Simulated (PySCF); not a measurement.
Several orderings of computed values.

Species are written as SMILES; each is one conformer at its optimised geometry, gas phase, non-relativistic unless stated; the electronic structure was computed with PySCF and density fitting.

The conformers computed, where there is a choice (atom-mapped SMILES and torsion angles):
- `[CH3:1][S:2][C@@H:3]1[C@H:4]([F:5])[S@:6](=[O:7])[C@H:8]1[CH:9]=[O:10]`: C1–S2–C3–C4 49°, S6–C8–C9–O10 83°
- `[CH2:1]=[C:2]([F:3])[C@@H:4]([F:5])[CH2:6][F:7]`: C1–C2–C4–F5 -3°, C2–C4–C6–F7 160°
- `[CH3:1][SiH2:2][S:3][Si@@H:4]1[NH:5][CH2:6][Si@H:7]1[SiH3:8]`: C1–Si2–S3–Si4 118°, Si2–S3–Si4–N5 48°
- `[CH3:1][Si:2]([CH3:3])([CH3:4])[c:5]1[cH:6][cH:7][p:8][cH:9][n:10]1`: C1–Si2–C5–C6 -108°
- `[CH3:1][O:2][C:3]([SiH3:4])([SiH3:5])[CH2:6][CH2:7][F:8]`: C1–O2–C3–Si4 170°, O2–C3–C6–C7 -52°, C3–C6–C7–F8 173°
- `[SiH3:1][CH2:2][Si@@H:3]([Cl:4])[C:5]1=[C:6]([Cl:7])[CH2:8][CH2:9]1`: Si1–C2–Si3–Cl4 -59°, C2–Si3–C5–C6 32°
- `[CH3:1][Si:2]([CH3:3])([CH3:4])[c:5]1[cH:6][p:7][cH:8][cH:9][n:10]1`: C1–Si2–C5–C6 59°
- `[CH3:1]/[CH:2]=[CH:3]\[P:4]=[C:5](\[F:6])[CH:7]([CH3:8])[CH3:9]`: C2–C3–P4–C5 149°, P4–C5–C7–C8 -111°
- `[cH:1]1[cH:2][cH:3][c:4](-[c:5]2[cH:6][cH:7][cH:8][cH:9][n:10]2)[cH:11][cH:12]1`: C3–C4–C5–C6 0°

The conformers of `C[SiH2][C@@H]1[SiH2]N[SiH2][SiH2]S1`, `C#C[Si@@H]1[SiH2][SiH2][SiH2][Si@H]1O` and `CS[SiH2]SCSC(F)(F)F` aren't listed.

(1) Rank by smallest rotational constant, lowest first (GFN2-xTB).
A. `C[Si](C)(C)c1ccpcn1`
B. `CS[C@@H]1[C@H](F)[S@](=O)[C@H]1C=O`
C. `COC([SiH3])([SiH3])CCF`
D. `[SiH3]C[Si@@H](Cl)C1=C(Cl)CC1`
E. `C=C(F)[C@@H](F)CF`
F. `C[SiH2]S[Si@@H]1NC[Si@H]1[SiH3]`

(2) Rank by HOMO energy, highest first (PBE0/pcSseg-1 at GFN2-xTB geometries).
A. `C#C[Si@@H]1[SiH2][SiH2][SiH2][Si@H]1O`
B. `CC#CC1=C(C)C=CC=C1C#N`
C. `COC([SiH3])([SiH3])CCF`
D. `[Si@H]1([SiH3])[Si@@H](NC1)S[SiH2]C`
E. `C=C(F)[C@@H](F)CF`
F. `C[SiH2][C@@H]1[SiH2]N[SiH2][SiH2]S1`

(3) Rank by dipole moment, lowest first (PBE0/pcSseg-1 at GFN2-xTB geometries).
A. `CS[C@@H]1[C@H](F)[S@](=O)[C@H]1C=O`
B. `COC([SiH3])([SiH3])CCF`
C. `C[Si](C)(C)C1=NC=PC=C1`
D. `C[SiH2]S[Si@@H]1NC[Si@H]1[SiH3]`
E. `C[Si](C)(C)C1=NC=CP=C1`
F. `CC#Cc1c(C)cccc1C#N`
G. `C/C=C\P=C(\F)C(C)C`

(4) Give the two extremes of that set in atomic units.

(5) Rank by HOMO–LUMO gap, lowest first (PBE0/pcSseg-1 at GFN2-xTB geometries).
A. `C[Si](C)(C)c1ccpcn1`
B. `COC([SiH3])([SiH3])CCF`
C. `C/C=C\P=C(\F)C(C)C`
D. `CS[SiH2]SCSC(F)(F)F`
E. `c1ccc(-c2ccccn2)cc1`
F. `C#C[Si@@H]1[SiH2][SiH2][SiH2][Si@H]1O`
G. `[SiH3][Si@H]1[Si@@H](NC1)S[SiH2]C`
H. `C=C(F)[C@@H](F)CF`

## Answers

(1) F (0.389 GHz), D (0.457 GHz), A (0.508 GHz), B (0.699 GHz), C (0.815 GHz), E (1.360 GHz).

(2) F (-6.57 eV), D (-6.80 eV), B (-6.95 eV), A (-7.29 eV), C (-7.45 eV), E (-7.99 eV).

(3) E (0.31 D), A (1.14 D), B (1.53 D), C (1.71 D), D (2.11 D), G (2.72 D), F (4.36 D).

(4) `C[Si](C)(C)c1cpccn1`: 0.12 au; `CC#Cc1c(C)cccc1C#N`: 1.72 au.

(5) A (4.87 eV), C (5.00 eV), E (5.33 eV), F (5.71 eV), G (6.07 eV), D (6.62 eV), B (7.76 eV), H (7.90 eV).

Time and hardware: 13 timed runs behind this (PBE0/pcSseg-1 NMR shielding; inputs of 12 to 22 atoms) took 38 s to 2.7 min of wall time each (median 83 s), on one thread of various AMD EPYC, Arm Neoverse and Intel Xeon processors (where recorded). Some hosts were shared with other jobs.
